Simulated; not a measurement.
Lv, configuration [Rn] 5f14 6d10 7s2 7p3 7d1 (a chosen configuration; the ground configuration is not known).

Calculated with a radial shooting solver on a logarithmic mesh with Libxc functionals: scalar-relativistic Kohn-Sham, RPBE, spin-polarised, spherical densities, point nucleus; open shells are filled with parallel spins first (spin-orbit coupling, left out, can overturn this in heavy ions).

Energy parts (eV):
part                       energy
total                 -1412504.97
kinetic                1997435.83
electron-nucleus      -3882617.14
Hartree                 492721.26
exchange-correlation    -20044.92

Orbitals (lengths in bohr, moments of r in powers of bohr; <r^-3> diverges for s and p1/2; r(max) is where P^2 peaks; r(90%) holds 90 % of the orbital's charge):
| orbital | occ. | eigenvalue (eV) | r(90%) | <r^-3> | r(max) |
|---|---|---|---|---|---|
| 1s up | 1 | -214657.3 | 0.0174 | - | 0.004629 |
| 1s down | 1 | -214657.3 | 0.0174 | - | 0.004629 |
| 2s up | 1 | -44576.08 | 0.0605 | - | 0.03145 |
| 2s down | 1 | -44576.07 | 0.0605 | - | 0.03145 |
| 2p up | 3 | -32104.27 | 0.0654 | 138900 | 0.03033 |
| 2p down | 3 | -32104.25 | 0.0654 | 138900 | 0.03033 |
| 3s up | 1 | -12049.27 | 0.148 | - | 0.09218 |
| 3s down | 1 | -12049.25 | 0.148 | - | 0.09218 |
| 3p up | 3 | -8749.823 | 0.168 | 37170 | 0.1030 |
| 3p down | 3 | -8749.805 | 0.168 | 37170 | 0.1030 |
| 3d up | 5 | -6985.513 | 0.160 | 3060 | 0.08574 |
| 3d down | 5 | -6985.498 | 0.160 | 3060 | 0.08574 |
| 4s up | 1 | -3515.720 | 0.305 | - | 0.2051 |
| 4s down | 1 | -3515.696 | 0.305 | - | 0.2051 |
| 4p up | 3 | -2454.524 | 0.352 | 10970 | 0.2348 |
| 4p down | 3 | -2454.500 | 0.352 | 10970 | 0.2348 |
| 4d up | 5 | -1784.475 | 0.372 | 855.4 | 0.2379 |
| 4d down | 5 | -1784.450 | 0.372 | 855.4 | 0.2379 |
| 4f up | 7 | -1181.561 | 0.363 | 200.7 | 0.1998 |
| 4f down | 7 | -1181.537 | 0.363 | 200.7 | 0.1998 |
| 5s up | 1 | -955.8424 | 0.588 | - | 0.4073 |
| 5s down | 1 | -955.7961 | 0.588 | - | 0.4073 |
| 5p up | 3 | -600.8866 | 0.696 | 3219 | 0.4752 |
| 5p down | 3 | -600.8461 | 0.696 | 3219 | 0.4752 |
| 5d up | 5 | -353.3278 | 0.794 | 224.8 | 0.5213 |
| 5d down | 5 | -353.2765 | 0.794 | 224.9 | 0.5213 |
| 6s up | 1 | -198.1361 | 1.17 | - | 0.7941 |
| 6s down | 1 | -198.0162 | 1.17 | - | 0.7941 |
| 5f up | 7 | -129.3020 | 0.955 | 40.53 | 0.5660 |
| 5f down | 7 | -129.2310 | 0.955 | 40.54 | 0.5660 |
| 6p up | 3 | -97.9411 | 1.49 | 710.0 | 0.9740 |
| 6p down | 3 | -97.8489 | 1.49 | 710.1 | 0.9744 |
| 6d up | 5 | -30.1563 | 2.07 | 33.12 | 1.216 |
| 6d down | 5 | -29.7526 | 2.03 | 33.85 | 1.214 |
| 7s up | 1 | -26.0919 | 2.77 | - | 1.726 |
| 7s down | 1 | -24.7701 | 2.72 | - | 1.705 |
| 7p up | 3 | -8.8012 | 4.16 | 74.50 | 2.450 |
| 7p down | 0 | -6.7907 | 4.19 | 75.38 | 2.435 |
| 7d up | 1 | -0.7111 | 12.7 | 0.6288 | 5.543 |

The highest occupied level is 7d up at -0.711 eV. The configuration is held as typed, so some empty levels lie below it. The density falls to 0.001 e/bohr^3 at r = 4.82 bohr.

The calculation behind this took 0.56 s of wall time on one thread (processor not recorded).
